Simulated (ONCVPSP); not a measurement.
# PBE ONCV dataset for Nb (Z = 41), scalar-relativistic all-electron reference.

The input file (ONCVPSP 4.0.1):

```
# ATOM AND REFERENCE CONFIGURATION
# atsym  z   nc   nv     iexc    psfile
  Nb 41.00    6    4        4      upf
#
#   n    l    f
    1    0    2.00
    2    0    2.00
    2    1    6.00
    3    0    2.00
    3    1    6.00
    3    2   10.00
    4    0    2.00
    4    1    6.00
    4    2    4.00
    5    0    1.00
#
# PSEUDOPOTENTIAL AND OPTIMIZATION
# lmax
    2
#
#   l,   rc,      ep,       ncon, nbas, qcut
    0    1.75    0.00    3    8    5.90
    1    1.40    0.00    4    9    6.20
    2    1.80    0.00    4    8    6.20
#
# LOCAL POTENTIAL
# lloc, lpopt,  rc(5),   dvloc0
    4    5    1.30   -1.00
#
# VANDERBILT-KLEINMAN-BYLANDER PROJECTORs
# l, nproj, debl
    0    2    2.70
    1    2    3.00
    2    1    0.80
#
# MODEL CORE CHARGE
# icmod, fcfact, rcfact
    3    4.75    1.75
#
# LOG DERIVATIVE ANALYSIS
# epsh1, epsh2, depsh
   -4.00    5.00    0.02
#
# OUTPUT GRID
# rlmax, drl
    6.00    0.01
#
# TEST CONFIGURATIONS
# ncnf
    4
# nvcnf
#   n    l    f
    4
    4    0    2.00
    4    1    6.00
    4    2    4.00
    5    0    0.00
#
    4
    4    0    2.00
    4    1    6.00
    4    2    3.00
    5    0    0.00
#
    4
    4    0    2.00
    4    1    6.00
    4    2    2.00
    5    0    0.00
#
    5
    4    0    2.00
    4    1    6.00
    4    2    3.00
    5    0    1.00
    5    1    1.00
#
```

Command:

```bash
oncvpsp.x < Nb.dat > Nb.out
```

The program printed (shortened: citation, most of the input echo, consistency checks and plot data are left out):

```
ONCVPSP  (Optimized Norm-Conservinng Vanderbilt PSeudopotential)
scalar-relativistic version 4.0.1

#   n    l    f        energy (Ha)
    1    0    2.00    -6.9120290E+02
    2    0    2.00    -9.6681772E+01
    2    1    6.00    -8.6326918E+01
    3    0    2.00    -1.6131227E+01
    3    1    6.00    -1.2746200E+01
    3    2   10.00    -7.2135589E+00
    4    0    2.00    -2.1459372E+00
    4    1    6.00    -1.2686276E+00
    4    2    4.00    -1.1173118E-01
    5    0    1.00    -1.4633998E-01

Reference configufation results
  iterations    23
  all-electron total energy (Ha)   -3.81961209D+03

Begin loop to  construct optimized pseudo wave functions
and semi-local pseudopoentials for all angular momenta

Calculating optimized projector #   1

 for l=   0

    Fraction of norm inside rc  0.917842
    Optimizing pswf for qcut=   5.91 a_B^-1,  ecut=  17.47 Ha
    Residual kinetic energy error=  2.88D-05 Ha

    Energy error per electron        Cutoff
         Ha          eV             Ha
         0.01000     0.27211        9.15
         0.00100     0.02721       13.08
         0.00010     0.00272       16.02
         0.00001     0.00027       47.04

Calculating optimized projector #   2

 for l=   0

    Fraction of norm inside rc  0.042575
    Optimizing pswf for qcut=   5.91 a_B^-1,  ecut=  17.47 Ha
    Residual kinetic energy error=  1.70D-05 Ha

    Energy error per electron        Cutoff
         Ha          eV             Ha
         0.01000     0.27211        3.72
         0.00100     0.02721       11.61
         0.00010     0.00272       15.23
         0.00001     0.00027       20.34

   Wellstate for l =  1  n =  6
     eigenvalue =   1.7314
     asymptotic potential =   2.2314
     half-point radius =  3.6063

Calculating optimized projector #   1

 for l=   1

    Fraction of norm inside rc  0.631246
    Optimizing pswf for qcut=   6.21 a_B^-1,  ecut=  19.28 Ha
    Residual kinetic energy error=  1.24D-03 Ha

    Energy error per electron        Cutoff
         Ha          eV             Ha
         0.01000     0.27211        8.28
         0.00100     0.02721       20.64
         0.00010     0.00272      123.22
         0.00001     0.00027      146.06

Calculating optimized projector #   2

 for l=   1

    Fraction of norm inside rc  0.064206
    Optimizing pswf for qcut=   6.21 a_B^-1,  ecut=  19.28 Ha
    Residual kinetic energy error=  9.53D-04 Ha

    Energy error per electron        Cutoff
         Ha          eV             Ha
         0.01000     0.27211        8.24
         0.00100     0.02721       19.05
         0.00010     0.00272       40.78
         0.00001     0.00027      100.66

Calculating optimized projector #   1

 for l=   2

    Fraction of norm inside rc  0.435171
    Optimizing pswf for qcut=   6.20 a_B^-1,  ecut=  19.22 Ha
    Residual kinetic energy error=  9.24D-05 Ha

    Energy error per electron        Cutoff
         Ha          eV             Ha
         0.01000     0.27211       11.83
         0.00100     0.02721       15.65
         0.00010     0.00272       19.66
         0.00001     0.00027       61.24

Construct Vanderbilt / Kleinmman-Bylander projectors

B matrix Hermiticity error, ll=   0
   1   2    1.5526E-04

  Orthonormal projector coefficients  9.1508E+00  1.5715E+00

B matrix Hermiticity error, ll=   1
   1   2   -3.2318E-04

  Orthonormal projector coefficients  7.7666E+00  1.9015E+00

Model core correction analysis
  based on d2Exc/dn_idn_j

d2excae - all-electron derivatives

   -3.405386D-02   -2.996048D-02   -1.363743D-02   -1.823545D-03
   -2.996070D-02   -2.822247D-02   -1.556319D-02   -2.385476D-03
   -1.363758D-02   -1.556326D-02   -1.779937D-02   -1.261313D-02
   -1.823287D-03   -2.384752D-03   -1.260954D-02   -2.752919D-02

d2excps - pseudofunction derivatives with no core correction

   -4.318535D-02   -3.251315D-02   -1.397962D-02   -2.743438D-03
   -3.251410D-02   -3.058641D-02   -1.633280D-02   -2.632125D-03
   -1.397976D-02   -1.633291D-02   -1.807544D-02   -1.265612D-02
   -2.744026D-03   -2.631431D-03   -1.265252D-02   -2.760529D-02

rms 2nd derivative error    2.565742E-03

rmatch, rhocmatch    0.7948    9.2853

Teter function model core charge with specified parameters

d2excps - pseudofunction derivatives with core correction

   -2.376707D-02   -2.163542D-02   -1.093961D-02   -1.429500D-03
   -2.163534D-02   -2.231729D-02   -1.370349D-02   -2.036604D-03
   -1.093953D-02   -1.370346D-02   -1.703445D-02   -1.248921D-02
   -1.429205D-03   -2.035874D-03   -1.248559D-02   -2.747535D-02

rms 2nd derivative error    4.344215E-03

Pseudoatom total energy  -57.592583

Diagnostic tests using Vanderbilt-Kleinman-Bylander pseudopotentials
  1 or more projectors used as specified by nproj input data

   l    rcore       rmatch      e in        delta e   norm test  slope test

   0   1.7505635   1.8037144  -2.1459372   0.0000353   1.0001564   1.0001668
   0   1.7505635   1.8037144  -0.1463400   0.0000034   1.0000445   1.0000301

   1   1.4029836   1.4455812  -1.2686276  -0.0000139   1.0001073   1.0001336
   1   1.4029836   1.4455812   1.7313724   0.0000115   1.0003984   1.0003984

   2   1.8037144   1.8584791  -0.1117312   0.0000014   1.0000028   1.0000047

 Testing for bound ghosts
   n   l    E NL Schr. Eq   E Basis Diag.   E Cutoff

   1   0       -2.145902       -2.145934     86.13
   2   0       -0.146337       -0.071181     86.13

   2   1       -1.268641       -1.268015    200.56

   3   2       -0.111730       -0.101014     79.11

 Testing for highly-localized positive-energy ghosts
       l    <radius>/rc     E Basis Diag.   E Cutoff

       0        0.755170        4.920671     86.13  WARNING - GHOST(+)

Test configuration 0

   n   l     f        eae           eps        diff
   1   0  2.0000 -691.20290143
   2   0  2.0000  -96.68177154
   2   1  6.0000  -86.32691751
   3   0  2.0000  -16.13122659
   3   1  6.0000  -12.74619995
   3   2 10.0000   -7.21355889
   4   0  2.0000   -2.14593718   -2.14590188    3.53D-05
   4   1  6.0000   -1.26862757   -1.26864145   -1.39D-05
   4   2  4.0000   -0.11173118   -0.11172977    1.40D-06
   5   0  1.0000   -0.14633998   -0.14633656    3.43D-06

    Total energies and differences
      AE_ref= -3.81961209D+03  AE_tst= -3.81961209D+03  dif=  0.00D+00
      PS_ref= -5.75925829D+01  PS_tst= -5.75925829D+01  dif= -1.42D-14
      PSP excitation error=  1.42D-14

Test configuration 1

   n   l     f        eae           eps        diff
   1   0  2.0000 -691.43928562
   2   0  2.0000  -96.91438472
   2   1  6.0000  -86.55977926
   3   0  2.0000  -16.36471742
   3   1  6.0000  -12.97966768
   3   2 10.0000   -7.44673710
   4   0  2.0000   -2.38164956   -2.38274564   -1.10D-03
   4   1  6.0000   -1.50567377   -1.50599555   -3.22D-04
   4   2  4.0000   -0.34208150   -0.34201737    6.41D-05

    Total energies and differences
      AE_ref= -3.81961209D+03  AE_tst= -3.81936817D+03  dif=  2.44D-01
      PS_ref= -5.75925829D+01  PS_tst= -5.73485313D+01  dif=  2.44D-01
      PSP excitation error= -1.30D-04

Test configuration 2

   n   l     f        eae           eps        diff
   1   0  2.0000 -691.85416461
   2   0  2.0000  -97.33380226
   2   1  6.0000  -86.97885088
   3   0  2.0000  -16.78199945
   3   1  6.0000  -13.39694346
   3   2 10.0000   -7.86443472
   4   0  2.0000   -2.78903468   -2.78950174   -4.67D-04
   4   1  6.0000   -1.90630911   -1.90646445   -1.55D-04
   4   2  3.0000   -0.70189529   -0.70203597   -1.41D-04

    Total energies and differences
      AE_ref= -3.81961209D+03  AE_tst= -3.81885220D+03  dif=  7.60D-01
      PS_ref= -5.75925829D+01  PS_tst= -5.68325671D+01  dif=  7.60D-01
      PSP excitation error= -1.24D-04

Test configuration 3

psatom: WARNING lschvkbb convergence error n,l,iter=   3   2   5
ea(ii),et,emin,emax -1.348105E-01 -1.482916E-01 -1.482916E-01 -1.482916E-01
run_config: WARNING for fully non-local PS atom, stg. 1
 WARNING no output for configuration 4

Test configuration 4

   n   l     f        eae           eps        diff
   1   0  2.0000 -691.34151283
   2   0  2.0000  -96.82645074
   2   1  6.0000  -86.47109182
   3   0  2.0000  -16.27465812
   3   1  6.0000  -12.88964198
   3   2 10.0000   -7.35746230
   4   0  2.0000   -2.28333909   -2.28228277    1.06D-03
   4   1  6.0000   -1.40081552   -1.40061986    1.96D-04
   4   2  3.0000   -0.21295584   -0.21321534   -2.60D-04
   5   0  1.0000   -0.20089114   -0.20078844    1.03D-04
   5   1  1.0000   -0.07629097   -0.07627036    2.06D-05

    Total energies and differences
      AE_ref= -3.81961209D+03  AE_tst= -3.81950952D+03  dif=  1.03D-01
      PS_ref= -5.75925829D+01  PS_tst= -5.74899649D+01  dif=  1.03D-01
      PSP excitation error= -4.96D-05
```

The run took about 3.5 s on one core of a shared server CPU.
